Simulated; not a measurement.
A set of 12 reactions (substitution), with CCSD(T)/CBS values in kJ/mol:

```json
{"reaction": "`BOCF` + `[SH][SnH2][Cl]` → `FC[S][SnH2][Cl]` + `BO`", "ΔE": "-11.1"}
{"reaction": "`N=[C](N)[GeH3]` + H–F → `N=[C](F)[GeH3]` + NH₃", "ΔE": "25.0"}
{"reaction": "`CC(=O)C=C(C)C` + `OB(Cl)Cl` → `CC1=CC(C)=[O+][B-](Cl)(Cl)O1` + CH₄", "ΔE": "-70.2"}
{"reaction": "`BrC(Br)Br` + HI → `BrC(Br)I` + HBr", "ΔE": "-14.3"}
{"reaction": "`SC1CO1` + `O[SiH3]` → `[SiH3]OC1CO1` + H₂S", "ΔE": "4.5"}
{"reaction": "`N#C[SiH](F)F` + `C[SiH](N)N` → `C[SiH](N)NC#N` + `F[SiH2]F`", "ΔE": "63.1"}
{"reaction": "`C#CCCCCC` + CH₃SH → `CCCCSC` + `C#CC`", "ΔE": "-1.1"}
{"reaction": "`[CH3][Zn][CH2]C=O` + `OCO` → `O=CCOCO` + `[CH3][ZnH]`", "ΔE": "93.9"}
{"reaction": "`NC(O)N[SiH3]` + H₂S → `NC(S)N[SiH3]` + H₂O", "ΔE": "-7.7"}
{"reaction": "`CCC(N)F` + `OCF` → `NC(F)OCF` + `CC`", "ΔE": "14.8"}
{"reaction": "`[CH3][Zn][CH2]C=O` + H₂S → `[CH3][Zn][CH2]S` + `C=O`", "ΔE": "69.1"}
{"reaction": "`N#CC(F)(F)F` + HBr → `FC(F)(F)Br` + `C#N`", "ΔE": "9.0"}
```

Program: an electronic-structure code. Geometries: PBE0-D4/def2-TZVP. ΔE: electronic, gas phase. CCSD(T)/CBS adds triple-zeta CCSD(T) − MP2 to the extrapolated MP2 energy (def2 sets, frozen cores). This one scheme is used for every species. Functionals use def2-TZVPP. B3LYP here is the variant with VWN-RPA as its local correlation; programs differ in this. Elements past krypton have def2 core potentials. For Br, Ge, I, Sn outer-core shells are correlated without core-valence functions, which leaves a few kJ/mol of doubt a bond. Scalar relativity is left out up to krypton. One conformer a species, not always the lowest.

Question: Give the mean, mean absolute and largest difference (level minus CCSD(T)/CBS, kJ/mol) for: PBE-D4, B3LYP-D4, ωB97X-V, ωB97M-V, PBE, r2SCAN, PBE0, B3LYP, CCSD/def2-TZVPP, CCSD(T)/def2-TZVPP, MP2/def2-QZVPP, SCS-MP2/def2-QZVPP, HF/CBS(def2), MP2/CBS(def2). (An estimate is asked.)

Answer: the program gave:
| level | mean | mean absolute | largest |
| --- | --- | --- | --- |
| PBE-D4 | -3.3 | 5.7 | -21.9 |
| B3LYP-D4 | -3.1 | 6.0 | -16.0 |
| ωB97X-V | -3.0 | 7.9 | -14.1 |
| ωB97M-V | -2.2 | 6.0 | -10.1 |
| PBE | -1.3 | 5.6 | -20.6 |
| r2SCAN | -2.4 | 7.3 | -16.6 |
| PBE0 | -0.4 | 5.8 | -19.3 |
| B3LYP | 0.2 | 7.2 | -14.2 |
| CCSD/def2-TZVPP | 1.8 | 6.2 | 11.4 |
| CCSD(T)/def2-TZVPP | 0.8 | 4.5 | 7.8 |
| MP2/def2-QZVPP | 1.0 | 3.5 | 9.7 |
| SCS-MP2/def2-QZVPP | 1.2 | 1.6 | 7.4 |
| HF/CBS(def2) | 1.6 | 12.9 | 25.8 |
| MP2/CBS(def2) | 0.6 | 5.0 | 12.0 |

The largest T1 diagnostic in the set is 0.016, for `CC1=CC(C)=[O+][B-](Cl)(Cl)O1` (customary mark 0.02).

CCSD(T)/CBS is a level of theory with its own doubt, and the functionals carry their triple-zeta basis error, so these figures describe this set and don't rank the functionals.

Wall-clock times of runs on species here (2 to 19 atoms): PBE-D4/def2-TZVPP single point (44 runs), 0.2 to 14 s each on 2 to 5 threads, plus one NVIDIA H100 GPU for 5 of the runs; B97M-V/def2-TZVPP single point (34 runs), 0.45 to 20 s each on 2 to 5 threads, plus one NVIDIA H100 GPU for 3 of the runs; PBE0-D4/def2-TZVP relaxation (44 runs), 0.6 to 91 s each on 2 to 5 threads, plus one NVIDIA H100 GPU for 5 of the runs; PBE0-D4/def2-TZVP vibrational analysis (31 runs), 0.8 s to 4.2 min each on 2 to 4 threads. They ran on various AMD EPYC, Arm Neoverse and Intel Xeon processors (where recorded). Some hosts and some GPUs were shared with other jobs. The program was a development build.
